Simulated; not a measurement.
The numbers below are computed, except where a source is named.
All-electron atom: the nobelium ion No+ in [Rn] 5f14 7s1.

Code: a radial shooting solver on a logarithmic mesh with Libxc functionals. Model: Dirac Kohn-Sham, relativistic LDA (MacDonald-Vosko exchange, VWN5 correlation), spin-unpolarised, spherical densities, finite nucleus; Fermi nuclear charge, rms radius 5.9 fm.

Energy parts (eV):
part                       energy
total                  -997058.52
kinetic                1294806.17
electron-nucleus      -2645640.10
Hartree                 366393.34
exchange-correlation    -12617.92

Orbitals (lengths in bohr, moments of r in powers of bohr):
| orbital | occ. | eigenvalue (eV) | <r^4> | <r^2> |
|---|---|---|---|---|
| 1s1/2 | 2 | -148216.2 | 1.131e-07 | 0.0001951 |
| 2s1/2 | 2 | -28857.18 | 0.00001447 | 0.002819 |
| 2p1/2 | 2 | -27977.79 | 7.953e-06 | 0.001888 |
| 2p3/2 | 4 | -21606.72 | 0.00001820 | 0.003039 |
| 3s1/2 | 2 | -7523.321 | 0.0005129 | 0.01832 |
| 3p1/2 | 2 | -7110.567 | 0.0004243 | 0.01623 |
| 3p3/2 | 4 | -5601.076 | 0.0007729 | 0.02222 |
| 3d3/2 | 4 | -4954.941 | 0.0004743 | 0.01642 |
| 3d5/2 | 6 | -4667.371 | 0.0005586 | 0.01798 |
| 4s1/2 | 2 | -2027.819 | 0.009901 | 0.08319 |
| 4p1/2 | 2 | -1833.522 | 0.009775 | 0.08171 |
| 4p3/2 | 4 | -1419.492 | 0.01659 | 0.1070 |
| 4d3/2 | 4 | -1113.528 | 0.01634 | 0.1035 |
| 4d5/2 | 6 | -1040.406 | 0.01876 | 0.1110 |
| 4f5/2 | 6 | -634.9481 | 0.01694 | 0.09914 |
| 4f7/2 | 8 | -614.2956 | 0.01807 | 0.1026 |
| 5s1/2 | 2 | -473.4511 | 0.1574 | 0.3357 |
| 5p1/2 | 2 | -391.7019 | 0.1796 | 0.3556 |
| 5p3/2 | 4 | -281.8899 | 0.3112 | 0.4674 |
| 5d3/2 | 4 | -162.4094 | 0.4695 | 0.5590 |
| 5d5/2 | 6 | -146.2014 | 0.5519 | 0.6051 |
| 5f5/2 | 6 | -14.3887 | 4.111 | 1.327 |
| 5f7/2 | 8 | -12.0444 | 5.286 | 1.462 |
| 6s1/2 | 2 | -70.1171 | 3.956 | 1.649 |
| 6p1/2 | 2 | -45.6871 | 6.473 | 2.065 |
| 6p3/2 | 4 | -29.3577 | 14.91 | 3.093 |
| 6d3/2 | 0 | -6.7631 | 185.2 | 9.835 |
| 6d5/2 | 0 | -6.1268 | 247.6 | 11.43 |
| 7s1/2 | 1 | -10.0600 | 250.8 | 12.89 |
| 7p1/2 | 0 | -6.2858 | 620.7 | 20.10 |
| 7p3/2 | 0 | -5.0013 | 1170 | 27.87 |

The highest occupied level is 7s1/2 at -10.060 eV. The electron density at the nucleus is 1.42e+07 e/bohr^3.

Run time: the run behind this took 0.18 s (wall time) on one thread (processor not recorded).
